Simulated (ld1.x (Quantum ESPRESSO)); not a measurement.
# Pseudopotential generation for Ac: TM, PBEsol, scalar-relativistic.

* Element: Ac
* Generator: ld1.x (Quantum ESPRESSO) 7.5
* Type: norm-conserving Troullier–Martins (Kleinman–Bylander form)
* Functional: PBEsol
* Relativity: scalar-relativistic
* Frozen core: [Xe] 4f14 5d10
* Valence charge: 11
* Reference configuration: 5f0 6s2 6p6 6d1 7s0 7p0 (charge +2)
* Partial waves: 6s (bound): rc 1.50 bohr; 6p (bound): rc 1.95 bohr; 5f (bound, empty): rc 1.55 bohr; 6d (bound): rc 4.20 bohr
* Local potential: the d channel
* Core correction: a·sin(br)/r model core inside 1.55 bohr

All-electron outer shells of the reference configuration (PBEsol, scalar-relativistic, ld1.x):

| shell | level (eV) | outermost node (bohr) | outermost maximum (bohr) |
| --- | --- | --- | --- |
| 5p | -187.68 | 0.43 | 0.75 |
| 5d | -92.69 | 0.45 | 0.86 |
| 6s | -53.15 | 0.83 | 1.45 |
| 6p | -32.52 | 0.95 | 1.75 |
| 7s | -13.83 | 1.88 | 3.40 |
| 6d | -13.33 | 1.17 | 2.49 |
| 5f | -12.16 | 0.47 | 1.25 |
| 7p | -9.49 | 2.31 | 4.37 |

Results:

| Item | Value |
| --- | --- |
| Cutoffs needed | 45 Ry and 80 Ry (the cutoffs (Ry, on a coarse ladder) from which the occupation-weighted sum of valence levels, in a spherical-Bessel basis at the reference potential, stays within 10 and 1 mRy of its value at 400 Ry) The cutoffs count occupied waves only; the empty 5f level needs 80 Ry at the loose tolerance. |
| Ghost test | no extra level below or beside the all-electron valence levels (s, p, f, d tested) (spherical-Bessel basis up to 400 Ry, 20 bohr box) |
| Largest excitation error | +2919 meV (all-electron minus pseudo) for 5f0 6s1 6p6 6d1 7s2 7p0, out of 7 test configurations |

Generation and tests took about 2.7 s on one core of a shared server CPU.
